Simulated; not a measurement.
Total energies of CrCl porphine (C₂₀H₁₂ClCrN₄) from the program at r2SCAN-D4/def2-TZVP, gas phase (1 Eh = 27.2114 eV = 2625.5 kJ/mol). The reference geometry is relaxed at PBE-D4/def2-SVP.

```xyz
38

C    -1.129    2.542    3.278
C    -0.093    1.865    3.872
C     0.408    0.927    2.892
C     1.472    0.049    3.110
C     1.965   -0.872    2.183
C     3.064   -1.778    2.435
C     3.247   -2.506    1.286
C     2.259   -2.042    0.337
C     2.120   -2.534   -0.962
C     1.168   -2.109   -1.891
C     1.036   -2.642   -3.229
C    -0.001   -1.965   -3.823
C    -0.497   -1.022   -2.846
C    -1.552   -0.136   -3.068
C    -2.054    0.776   -2.137
C    -3.157    1.678   -2.387
C    -3.339    2.407   -1.238
C    -2.348    1.948   -0.292
C    -2.199    2.449    1.003
C    -1.257    2.014    1.938
N    -0.320    1.022    1.722
N    -1.579    0.945   -0.851
N     0.219   -1.130   -1.669
N     1.478   -1.053    0.903
H    -1.761    3.331    3.701
H     0.306    1.981    4.887
H     1.960    0.085    4.093
H     3.617   -1.840    3.379
H     3.982   -3.294    1.086
H     2.815   -3.323   -1.279
H     1.663   -3.437   -3.650
H    -0.405   -2.087   -4.835
H    -2.030   -0.159   -4.057
H    -3.715    1.735   -3.329
H    -4.079    3.190   -1.036
H    -2.883    3.251    1.314
Cr    0.104    0.111   -0.054
Cl    1.515    1.624   -0.790
```

```json
{"state": "charge 0 quartet", "geometry": "reference", "energy (Eh)": "-2493.04621"}
{"state": "charge 1 quintet", "geometry": "reference", "energy (Eh)": "-2492.78818"}
{"state": "free C atom (triplet)", "geometry": "–", "energy (Eh)": "-37.83292"}
{"state": "free N atom (quartet)", "geometry": "–", "energy (Eh)": "-54.58101"}
{"state": "free H atom (doublet)", "geometry": "–", "energy (Eh)": "-0.49993"}
{"state": "free Cr atom (septet)", "geometry": "–", "energy (Eh)": "-1044.41348"}
{"state": "free Cl atom (doublet)", "geometry": "–", "energy (Eh)": "-460.11688"}
```

Single mean-field runs in def2-TZVP are fitted with def2-universal-jkfit.

Task: Work out the vertical ionisation energy to the quintet.

Result: E(charge 1 quintet) − E(charge 0 quartet) = -2492.78818 − (-2493.04621) = 0.25803 Eh = 7.02 eV. For comparison, −ε of the highest occupied level of the spin that leaves is 5.37 eV at this level, 1.65 eV less.

Task: What is the binding energy per atom against free atoms?

Result: Atoms: 20 × (-37.83292) + 4 × (-54.58101) + 12 × (-0.49993) + 1 × (-1044.41348) + 1 × (-460.11688) = -2485.51196 Eh. Binding: -2485.51196 − (-2493.04621) = 7.53425 Eh = 205.02 eV, or 5.40 eV for each of 38 atoms (no zero-point energy, no counterpoise term).

 The doublet lies 1.09 eV above the quartet at this level but is left out (at the level of its geometry, ⟨S²⟩ 1.76, where a pure state has 0.75).

Run times: of two timed runs behind this (r2SCAN-D4/def2-TZVP single point; inputs of 38 atoms), the shorter needed 21 s of wall time and the longer 25 s, on one NVIDIA H100 GPU, with 2 threads of AMD EPYC 7R13. Launch command: `dft run in.yaml --threads 2 --pin off --events-out ev --progress --plain --max-ram 32768MiB --backend cuda --devices 0, --max-vram 18GiB`. The hosts and some GPUs were shared, and the program was a development build.
